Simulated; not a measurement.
Species: Be3+. Configuration: 1s1. Calculated with a radial shooting solver on a logarithmic mesh with Libxc functionals: scalar-relativistic Kohn-Sham, XLYP, spin-polarised, spherical densities, finite nucleus; open shells are filled with parallel spins first; Fermi nuclear charge, rms radius 2.519 fm.

Radial electron density D(r) = 4 pi r^2 rho(r):

```
   r/bohr * D(r) (the largest magnitude, 2.15, reaches the edge; | marks zero)
  0.02312 |  *
  0.02691 |   *
  0.03133 |    *
  0.03618 |      *
  0.04212 |       *
  0.04904 |          *
  0.05709 |             *
  0.06646 |                *
  0.07737 |                    *
  0.09007 |                         *
   0.1049 |                              *
   0.1221 |                                    *
   0.1421 |                                          *
   0.1654 |                                               *
   0.1926 |                                                   *
   0.2224 |                                                     *
    0.259 |                                                      *
   0.3015 |                                                    *
   0.3509 |                                               *
   0.4086 |                                        *
   0.4756 |                                *
   0.5537 |                       *
   0.6446 |               *
   0.7504 |        *
   0.8736 |    *
    1.017 | *
    1.184 |*
    1.378 *
```

D(r) has 1 maximum, at r = 0.249 bohr.

Time and hardware: the calculation behind this took 0.08 s of wall time on one thread (processor not recorded).
